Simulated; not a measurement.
Initial-state core-level shifts of neutral seaborgium when its valence configuration changes from [Rn] 5f14 6d4 7s2. Calculated with a radial shooting solver on a logarithmic mesh with Libxc functionals: scalar-relativistic Kohn-Sham, r2SCAN, spin-polarised, spherical densities, finite nucleus; open shells are filled with parallel spins first (spin-orbit coupling, left out, can overturn this in heavy ions); meta-GGA in the generalised Kohn-Sham scheme; Fermi nuclear charge, rms radius 5.97 fm (estimated from 0.836 A^(1/3) + 0.57 fm). Shifts are changes of the shell-averaged eigenvalues in eV (positive: less bound); the change of the density at the nucleus, which sets a Mossbauer isomer shift, is in e/bohr^3, on a base of 2.34e+07.

\begin{tabular}{lrrrrr}
valence & 4p & 5p & 5d & 6p & density at nucleus \\ \hline
5f14 6d2 7s2 7p2 & -7.163 & -7.157 & -7.181 & -6.695 & +391 \\
5f14 6d3.5 7s2 7p0.5 & -1.818 & -1.819 & -1.824 & -1.735 & +100 \\
5f14 6d3 7s2 7p1 & -3.606 & -3.606 & -3.618 & -3.419 & +197 \\
5f14 6d4 7s1 7p1 & -1.731 & -1.738 & -1.735 & -1.750 & -577 \\
5f13.5 6d4 7s2 7p0.5 & -5.599 & -5.294 & -5.074 & -3.056 & +335 \\
5f13 6d5 7s2 & -7.496 & -6.856 & -6.396 & -2.515 & +459 \\
5f14 6d4.5 7s1.5 & +0.792 & +0.792 & +0.800 & +0.724 & -340 \\
5f12.5 6d5 7s2 7p0.5 & -13.299 & -12.290 & -11.588 & -5.612 & +806 \\
5f12 6d4 7s2 7p2 & -23.071 & -21.633 & -20.683 & -12.237 & +1397 \\
\end{tabular}

Time and hardware: 10 timed runs behind this took 0.24 to 0.28 s of wall time each (median 0.27 s), on one thread (processor not recorded).
